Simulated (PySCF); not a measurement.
CF3, SMILES [C-](F)(F)F, charge -1. Heavy atoms are numbered as in [C-:1]([F:2])([F:3])[F:4].

Coordinates come from a ωB97X-D3(BJ)/def2-SVPD optimisation.

These are PySCF with B3LYP/def2-TZVPD values and carry that method's errors.

Mulliken values depend strongly on the basis, most of all with diffuse functions as here. ESP charges are fitted to the potential on shells at 1.4 to 2.0 van der Waals radii. Atomic charges (e), one atom of each kind:

```json
[
 {"atom": "C1", "Mulliken": "-0.38", "meta-Löwdin": "0.18", "ESP fit": "-0.57", "IAO": "0.20"},
 {"atom": "F2", "Mulliken": "-0.21", "meta-Löwdin": "-0.39", "ESP fit": "-0.14", "IAO": "-0.40"}
]
```
